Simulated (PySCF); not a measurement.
The same groups moved round the core (silole methyl). Gas-phase values, no solvent. Strings in code marks are SMILES.

The brightest of the four lowest singlets (TDA) from two functionals at the same geometries (PBE0-D3(BJ)/def2-TZVP), both in PySCF: PBE-D3(BJ)/def2-TZVP and PBE0-D3(BJ)/def2-TZVP. Excitations are Tamm–Dancoff values on a coarser integration grid. The basis has no diffuse functions, so Rydberg states are missing or too high.

| species | PBE-D3(BJ)/def2-TZVP (eV) | PBE0-D3(BJ)/def2-TZVP (eV) |
|---|---|---|
| `CC1=CC=C[SiH2]1` | 4.37 | 4.54 |
| `CC1C=C[SiH2]C=1` | 4.49 | 4.69 |
| `C1[SiH](C)C=CC=1` | 5.56 | 6.28 |

Over these rows, drawn at random from the members with no instability flagged (it was tested for open shells, ions and some series alone), PBE minus PBE0-D3(BJ): mean -0.36 eV, from -0.72 eV to -0.18 eV.
